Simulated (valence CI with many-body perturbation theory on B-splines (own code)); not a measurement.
Results of a calculation; reference values are marked as such.
## Ladder of approximations for Ts XLVII

Level of theory: valence CI with perturbative core correlation (CI+MBPT): three valence electrons over a frozen Dirac-Fock core [Xe] 4f14, radial functions for each j: 9 s, 9 p, 10 d, 8 f, 5 g, 3 h, 1 i, with the one-electron correlation potential Σ1, the two-electron term Σ2, the three-electron term Σ3, Breit, model QED; selected CI, second order for the rest (own B-spline code, finite nucleus).

The last digits are not significant, and no measured levels were compared; by estimate large intervals hold to a few tenths of a per cent, small ones and those within an open d or f shell to about a per cent. The list stops below the first excitations out of the core. Only levels of the ground parity were solved; by the run's estimate the other parity begins above the list, which can be wrong where configurations are misplaced. The start configuration was taken from a lighter ion of the sequence.

Each rung adds one term. CI alone is the Dirac-Coulomb CI over the frozen core; QED comes last and gives the full result, which names the levels. Energies are above (5d3/2^3) J=3/2 on the same rung, in eV.

Levels are named by their leading jj configuration (3d3/2^4 stands for four electrons in 3d with j = 3/2), which in mixed levels can hold well under half, so a name can repeat and another be missing. Letters in brackets count levels of one name in rising energy.

| Level | CI alone |
| --- | --- |
| (5d3/2^2 5d5/2) J=5/2 [a] | 50.33 |
| (5d3/2^2 5d5/2) J=3/2 | 52.11 |
| (5d3/2^2 5d5/2) J=9/2 | 54.41 |
| (5d3/2^2 5d5/2) J=1/2 | 54.14 |
| (5d3/2^2 5d5/2) J=7/2 | 54.47 |
| (5d3/2^2 5d5/2) J=5/2 [b] | 62.83 |
| (5d3/2 5d5/2^2) J=7/2 [a] | 103.73 |
| (5d3/2 5d5/2^2) J=9/2 | 105.91 |
| (5d3/2 5d5/2^2) J=3/2 [a] | 106.91 |
| (5d3/2 5d5/2^2) J=1/2 | 108.01 |
| (5d3/2 5d5/2^2) J=5/2 [a] | 108.26 |
| (5d3/2 5d5/2^2) J=11/2 | 109.49 |
| (5d3/2 5d5/2^2) J=7/2 [b] | 112.07 |
| (5d3/2 5d5/2^2) J=5/2 [b] | 112.12 |
| (5d3/2 5d5/2^2) J=3/2 [b] | 118.92 |

**Question.** What do these energies become with core correlation, Breit and QED?

**Answer.** (5d3/2^2 5d5/2) J=5/2 [a] 50.21 (-0.113); (5d3/2^2 5d5/2) J=3/2 51.99 (-0.125); (5d3/2^2 5d5/2) J=9/2 53.96 (-0.448); (5d3/2^2 5d5/2) J=1/2 53.98 (-0.164); (5d3/2^2 5d5/2) J=7/2 54.11 (-0.366); (5d3/2^2 5d5/2) J=5/2 [b] 62.40 (-0.430); (5d3/2 5d5/2^2) J=7/2 [a] 103.50 (-0.230); (5d3/2 5d5/2^2) J=9/2 105.50 (-0.407); (5d3/2 5d5/2^2) J=3/2 [a] 106.78 (-0.135); (5d3/2 5d5/2^2) J=1/2 107.84 (-0.171); (5d3/2 5d5/2^2) J=5/2 [a] 107.88 (-0.382); (5d3/2 5d5/2^2) J=11/2 108.81 (-0.677); (5d3/2 5d5/2^2) J=7/2 [b] 111.51 (-0.561); (5d3/2 5d5/2^2) J=5/2 [b] 111.65 (-0.462); (5d3/2 5d5/2^2) J=3/2 [b] 118.64 (-0.281).

**Question.** How does the ionisation energy move along the ladder, and which term matters most?

**Answer.** CI alone 1860.8, + Σ1 1863.7, + Σ2 1865.2, + Σ3 1865.1, + Breit 1863.4, + QED 1863.5 eV. The largest step is Σ1, 2.8 eV.

Cost: the run behind this took 73 s of wall time on one thread of Arm Neoverse V1. The host was shared with other jobs, which can slow a run.
